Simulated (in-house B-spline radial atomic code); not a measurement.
Orbital energies and mean radii along the 20-electron series, configuration [Ar] 3d2. The effective charge is n√(-2ε), a non-relativistic measure. Computed with a B-spline radial code for spherical atoms: Dirac-Hartree-Fock, average of the configuration, finite nuclei.

For ions that NIST doesn't list, the configuration is carried over from the isoelectronic series.

| ion | Z | energy of 3s1/2 (Eh) | mean radius of 3s1/2 (bohr) | energy of 2p3/2 (Eh) | mean radius of 2p3/2 (bohr) | energy of 2p1/2 (Eh) | mean radius of 2p1/2 (bohr) | energy of 3d3/2 (Eh) | mean radius of 3d3/2 (bohr) | effective charge of 3s1/2 |
| --- | --- | --- | --- | --- | --- | --- | --- | --- | --- | --- |
| Bh87+ | 107 | -595.45 | 0.11091 | -1195.74 | 0.04656 | -1508.36 | 0.034365 | -480.83 | 0.103 | 103.53 |
| Hs88+ | 108 | -611.32 | 0.1092 | -1221.21 | 0.046058 | -1550.25 | 0.033693 | -491.84 | 0.10179 | 104.9 |
| Mt89+ | 109 | -627.52 | 0.10752 | -1246.98 | 0.045565 | -1593.26 | 0.033029 | -502.98 | 0.10059 | 106.28 |
| Ds90+ | 110 | -644.1 | 0.10586 | -1273.03 | 0.045081 | -1637.47 | 0.03237 | -514.26 | 0.099426 | 107.67 |
| Rg91+ | 111 | -661.08 | 0.10422 | -1299.37 | 0.044606 | -1682.93 | 0.031716 | -525.68 | 0.098279 | 109.08 |
| Cn92+ | 112 | -678.44 | 0.1026 | -1326 | 0.04414 | -1729.69 | 0.031068 | -537.24 | 0.097154 | 110.51 |

Question: How does the screening of 3s1/2 change?

Answer: Z less the effective charge goes from 3.47 at Z = 107 to 1.49 at Z = 112.

Cost: 6 timed runs behind this needed 0.34 to 0.55 s of wall time each (median 0.54 s), on one thread (processor not recorded).
